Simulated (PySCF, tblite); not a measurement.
Isomers of CH11NSi3, one GFN2-xTB conformer each. Single-point energies are computed at PBE0/pcSseg-1 (PySCF, gas phase, no added dispersion term), electronic only.

Question: Rank them by PBE0/pcSseg-1 energy, lowest first (kcal/mol).
A. `[NH2:1][SiH2:2][CH2:3][SiH2:4][SiH3:5]` with H–N1–Si2–C3 47° and -176°, N1–Si2–C3–Si4 174°, Si2–C3–Si4–Si5 -63°
B. `[CH3:1][NH:2][SiH:3]([SiH3:4])[SiH3:5]` with C1–N2–Si3–Si4 53°
C. `NC([SiH3])([SiH3])[SiH3]`
D. `[NH2:1][SiH2:2][SiH2:3][CH2:4][SiH3:5]` with H–N1–Si2–Si3 48° and -173°, N1–Si2–Si3–C4 -168°, Si2–Si3–C4–Si5 -63°
E. `[CH3:1][NH:2][SiH2:3][SiH2:4][SiH3:5]` with C1–N2–Si3–Si4 -53°, N2–Si3–Si4–Si5 -148°

Answer: A (0.0), D (3.2), E (15.8), B (17.4), C (35.0).

As drawn, the lowest has an Si–Si bond, which the highest lacks. Neighbours under 2.5 kcal/mol apart (CN[SiH2][SiH2][SiH3] and CN[SiH]([SiH3])[SiH3]) can change places with a better method, another conformer or zero-point energy. GFN2-xTB itself gives, in the same order: 0.5, 0.0, 2.5, 2.2, 17.6. GFN2-xTB puts N[SiH2][SiH2]C[SiH3] lowest instead; measured from each level's own lowest isomer, the values differ by up to 17.4 kcal/mol (NC([SiH3])([SiH3])[SiH3]: 17.6 against 35.0).

Which frontier levels, dipoles and rotational constants go with these structures?

```json
{"SMILES": "N[SiH2]C[SiH2][SiH3]", "HOMO (eV, PBE0/pcSseg-1)": "-7.31", "LUMO (eV)": "0.04", "dipole (D)": "1.81", "A, B, C (MHz)": "4352, 1002, 882.1"}
{"SMILES": "N[SiH2][SiH2]C[SiH3]", "HOMO (eV, PBE0/pcSseg-1)": "-7.23", "LUMO (eV)": "-0.34", "dipole (D)": "1.42", "A, B, C (MHz)": "4673, 1016, 890.4"}
{"SMILES": "CN[SiH2][SiH2][SiH3]", "HOMO (eV, PBE0/pcSseg-1)": "-6.68", "LUMO (eV)": "-0.43", "dipole (D)": "1.45", "A, B, C (MHz)": "5810, 923.2, 839.2"}
{"SMILES": "CN[SiH]([SiH3])[SiH3]", "HOMO (eV, PBE0/pcSseg-1)": "-6.70", "LUMO (eV)": "-0.59", "dipole (D)": "1.48", "A, B, C (MHz)": "2388, 1602, 1039"}
{"SMILES": "NC([SiH3])([SiH3])[SiH3]", "HOMO (eV, PBE0/pcSseg-1)": "-6.78", "LUMO (eV)": "0.04", "dipole (D)": "0.98", "A, B, C (MHz)": "2131, 2095, 1492"}
```

What happens when harmonic zero-point energies from GFN2-xTB frequencies are added?

```tsv
SMILES	ZPE (kcal/mol)	electronic (kcal/mol)	with ZPE (kcal/mol)
N[SiH2]C[SiH2][SiH3]	68.0	0.0	0.0
N[SiH2][SiH2]C[SiH3]	68.0	3.2	3.3
CN[SiH2][SiH2][SiH3]	68.6	15.8	16.4
CN[SiH]([SiH3])[SiH3]	68.4	17.4	17.8
NC([SiH3])([SiH3])[SiH3]	65.4	35.0	32.4
```

The zero-point energies span 3.2 kcal/mol. The order is unchanged.

Wall time of the runs with 16 atoms in the input, where recorded: PBE0/pcSseg-1 NMR shielding in PySCF (5 runs), 23 to 79 s each. They ran on one thread of various Arm Neoverse and Intel Xeon processors (where recorded). Some hosts were shared with other jobs.
